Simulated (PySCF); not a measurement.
## Highest orbital energy against ionisation energy along the halogens

Calculated with PySCF 2.14, no spin-orbit coupling. Each cell gives −ε(HOMO) / ΔSCF in eV; NIST values include spin-orbit coupling, (s) semi-empirical, (t) theoretical.

| species | UHF | LDA | PBE | PBE0 | r2SCAN | NIST (lowest levels) |
| --- | --- | --- | --- | --- | --- | --- |
| F⁺ (aug-cc-pVDZ, non-relativistic) | 35.583 / 33.353 | 26.192 / 35.292 | 26.448 / 35.438 | 29.022 / 35.255 | 27.045 / 35.102 | 34.971 |
| Cl⁺ (aug-cc-pV(D+d)Z, non-relativistic) | 23.533 / 22.535 | 18.297 / 23.949 | 18.308 / 23.814 | 19.881 / 23.802 | 18.659 / 23.756 | 23.814 |
| Br⁺ (aug-cc-pVDZ-PP with ECP10MDF, ECP) | 20.939 / 20.157 | 16.477 / 21.525 | 16.372 / 21.259 | 17.776 / 21.278 | 16.754 / 21.348 | 21.591 |
| I⁺ (aug-cc-pVDZ-PP with ECP28MDF, ECP) | 18.227 / 17.602 | 14.614 / 18.977 | 14.443 / 18.660 | 15.645 / 18.674 | 14.741 / 18.686 | 19.131 |
| At⁺ (aug-cc-pVDZ-PP with ECP60MDF, ECP) | 17.153 / 16.590 | 13.875 / 18.025 | 13.661 / 17.678 | 14.785 / 17.677 | 13.910 / 17.621 | 17.88 ± 0.02 (s) |

How far is −ε(HOMO) from ΔSCF on average for each method, and why?

UHF 1.04 eV; LDA -5.66 eV; PBE -5.52 eV; PBE0 -3.91 eV; r2SCAN -5.08 eV. Hartree-Fock orbital energies lack relaxation and so exceed the ΔSCF value; semilocal functionals have convex E(N) from self-interaction, so their HOMO lies far too high; exact exchange moves hybrids part of the way back.

Run times: 10 of the runs behind this (PySCF) took 0.06 to 0.62 s of wall time each (median 0.12 s), on one thread of various AMD EPYC and Arm Neoverse processors. The hosts were shared, so the times are rough. Work shared with other runs, such as the integrals, isn't counted.
